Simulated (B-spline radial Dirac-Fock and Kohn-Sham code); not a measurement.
**Fm¹⁷⁺: scattering cross sections and density moments**

System: Fm¹⁷⁺, [Xe] 4f14 5d10 5f3 6s2.

Level of theory: Dirac-Fock densities; a radial finite-basis atomic code.

```
Sum of ⟨r⟩                          : 29.00 bohr
Sum of ⟨r²⟩                         : 17.56 bohr²
Sum of ⟨1/r⟩                        : 907.35 per bohr
Langevin diamagnetic susceptibility : -13.9 × 10⁻⁶ cm³/mol
Lamb shielding (α²/3)Σ⟨1/r⟩         : 16110 ppm
```

Coherent scattering is the Thomson cross section weighted by f₀², without anomalous dispersion; incoherent scattering is Klein-Nishina weighted by S. The Lamb formula is the non-relativistic shielding expression. Electron correlation is left out.

```
hν (keV)  coherent (b)  incoherent (b)  incoherent per electron (b)
       2          4405          0.9802                       0.0118
  8.0478          2880           7.870                       0.0948
      10          2458           9.963                        0.120
      20          1260           18.36                        0.221
      30         754.7           23.36                        0.281
      50         369.7           28.84                        0.347
     200         37.52           30.11                        0.363
    1000         1.897           17.24                        0.208
```

Incoherent scattering overtakes coherent scattering between 200 and 1000 keV.

Values without a named source are computed, but for edge energies of neutral atoms, which are taken from tables.
